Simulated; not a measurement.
Reactions of `BO[SiH](C)Br`.

Program: an electronic-structure code. Geometries: PBE0-D4/def2-TZVP. ΔE: electronic, gas phase. CCSD(T)/CBS adds triple-zeta CCSD(T) − MP2 to the extrapolated MP2 energy (def2 sets, frozen cores). This one scheme is used for every species. DFT in def2-TZVPP. Triplets are unrestricted, without spin–orbit coupling. def2 core potentials past Kr. For Br, Ge, In outer-core shells are correlated without core-valence functions, which leaves a few kJ/mol of doubt a bond. Scalar relativity is left out up to krypton. Each species was taken in one conformer, which may not be the lowest.

```csv
reaction,CCSD(T)/CBS(def2) (eV)
`BO[SiH](C)Br` → `BO[SiH2]Br` + `[CH2]` (triplet),?
`BO[SiH](C)Br` + `C=CN[SiH3]` → `BN([SiH3])C=C` + `C[SiH](O)Br`,-0.01
`BO[SiH](C)Br` + H₂ → `BO[SiH2]C` + HBr,0.94
`BO[SiH](C)Br` + HBr → `C[SiH](Br)Br` + `BO`,-0.02
`BO[SiH](C)Br` + H–F → `BO[SiH](C)F` + HBr,?
`BO[SiH](C)Br` + `[CH3][In]([OH])[Br]` → `BO[SiH](C)C` + `[OH][In]([Br])[Br]`,-0.26
`BO[SiH](C)Br` + `C[SiH2]N` → `BN[SiH2]C` + `C[SiH](O)Br`,-0.07
`BO[SiH](C)Br` → `BOC[SiH2]Br`,?
`BO[SiH](C)Br` + `O[CH2][GeH3]` → `B[CH](O)[GeH3]` + `C[SiH](O)Br`,1.17
`BO[SiH](C)Br` + H₂ → `C[SiH2]Br` + `BO`,0.82
```

**Question.** Fill in the missing values. (Estimate.)

**Answer.** Computed: `BO[SiH](C)Br` → `BO[SiH2]Br` + `[CH2]` (triplet): +5.11 eV; `BO[SiH](C)Br` + H–F → `BO[SiH](C)F` + HBr: -0.47 eV; `BO[SiH](C)Br` → `BOC[SiH2]Br`: +2.17 eV.

Largest T1 diagnostic: 0.014, for `BO`.

Wall-clock times of runs on species here: PBE0-D4/def2-TZVP vibrational analysis (18 runs), 0.15 s to 4.1 min each. They ran on 2 to 4 threads of various AMD EPYC and Arm Neoverse processors (where recorded), plus one NVIDIA H100 GPU for 3 of the runs. Some shared hosts and GPUs; development build.
